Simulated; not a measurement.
Task: Np46+, configuration [Kr] 4d10 6d1 (not the ground configuration). Calculated with a radial shooting solver on a logarithmic mesh with Libxc functionals: scalar-relativistic Kohn-Sham, PBE, spin-polarised, spherical densities, finite nucleus; open shells are filled with parallel spins first (spin-orbit coupling, left out, can overturn this in heavy ions); Fermi nuclear charge, rms radius 5.7436 fm. Some entries of the table are withheld. Estimate them.

| orbital | occ. | eigenvalue (eV) | r(max) (bohr) |
|---|---|---|---|
| 1s up | 1 | -121170.2 | 0.007972 |
| 1s down | 1 | -121170.2 | 0.007972 |
| 2s up | 1 | -24499.27 | 0.04752 |
| 2s down | 1 | -24498.97 | 0.04752 |
| 2p up | 3 | -20660.74 | 0.04071 |
| 2p down | 3 | -20660.48 | 0.04071 |
| 3s up | 1 | -7789.270 | 0.1342 |
| 3s down | 1 | -7789.096 | 0.1342 |
| 3p up | 3 | -6720.921 | 0.1371 |
| 3p down | 3 | -6720.730 | 0.1371 |
| 3d up | 5 | -5819.809 | 0.1121 |
| 3d down | 5 | -5819.559 | 0.1121 |
| 4s up | 1 | -3367.114 | 0.2895 |
| 4s down | 1 | -3366.782 | 0.2895 |
| 4p up | 3 | -2987.291 | 0.3058 |
| 4p down | 3 | -2986.946 | 0.3058 |
| 4d up | 5 | -2632.802 | (1) |
| 4d down | 5 | -2632.410 | (2) |
| 6d up | 1 | -1005.990 | 0.9527 |

Result: 
(1) 4d up r(max) (bohr): 0.3022
(2) 4d down r(max) (bohr): 0.3022

The run behind this needed 0.21 s of wall time on one thread (processor not recorded).
